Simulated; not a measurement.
Isolated molecules relaxed with PBE0-D4/def2-TZVP; ΔE leaves out vibrations. CCSD(T)/CBS is the MP2 limit (def2-TZVPP, def2-QZVPP) plus CCSD(T) − MP2 in def2-TZVPP, frozen cores. This one scheme is used for every species. DFT in def2-TZVPP. B3LYP here is the variant with VWN-RPA as its local correlation; programs differ in this. For Ge outer-core shells are correlated without core-valence functions, which leaves a few kJ/mol of doubt a bond. Scalar relativity is left out up to krypton. Each species was taken in one conformer, which may not be the lowest.

`CO[SiH2][S][GeH3]` + NH₃ → `N[SiH2][S][GeH3]` + CH₃OH  (ligand exchange at the Si–O bond)

```
             level  ΔE (kJ/mol)  difference from CCSD(T)/CBS
            PBE-D4         40.3                         -4.2
         r2SCAN-D4         44.5                          0.0
           PBE0-D4         40.5                         -4.0
          B3LYP-D4         46.4                          1.9
           ωB97X-V         44.6                          0.1
           ωB97M-V         44.8                          0.3
            B2PLYP         44.2                         -0.3
               PBE         37.1                         -7.4
            r2SCAN         43.4                         -1.1
              PBE0         37.4                         -7.1
             B3LYP         41.4                         -3.1
     HF/def2-TZVPP         44.5                          0.0
    MP2/def2-TZVPP         46.4                          1.9
SCS-MP2/def2-TZVPP         46.5                          2.0
   CCSD/def2-TZVPP         45.3                          0.8
CCSD(T)/def2-TZVPP         45.8                          1.3
     HF/def2-QZVPP         44.7                          0.2
    MP2/def2-QZVPP         45.7                          1.2
SCS-MP2/def2-QZVPP         45.6                          1.1
      HF/CBS(def2)         44.7                          0.2
     MP2/CBS(def2)         45.1                          0.6
    CCSD/CBS(def2)         43.9                         -0.6
       CCSD(T)/CBS         44.5                            0
```

Largest T1 diagnostic among the species: 0.011.

The D4 term adds +5.0 kJ/mol with B3LYP and +3.1 kJ/mol with PBE0; it sums over pairs of atoms, weighted by their polarisabilities, and B3LYP, whose exchange is more repulsive, gets the larger term.

CCSD(T)/CBS has its own doubt, a few kJ/mol and more with outer-core shells, so smaller differences from it don't rank the levels.

Wall-clock times of runs on species here (4 to 13 atoms): PBE0-D4/def2-TZVPP single point (4 runs), 0.46 to 11 s each on 2 to 4 threads, plus one NVIDIA H100 GPU for one of the runs; wB97X-V/def2-TZVPP single point (4 runs), 1.9 to 20 s each on 2 to 4 threads, plus one NVIDIA H100 GPU for one of the runs; CCSD(T)/def2-TZVPP single point (4 runs), 1.6 s to 4.8 min each on 2 to 4 threads, plus one NVIDIA H100 GPU for one of the runs; CCSD(T)/def2-QZVPP single point (2 runs), 10 to 87 s each on 2 threads. The processor was AMD EPYC 7R13 (where recorded). Some hosts and some GPUs were shared, so the times are rough. The program was a development build.
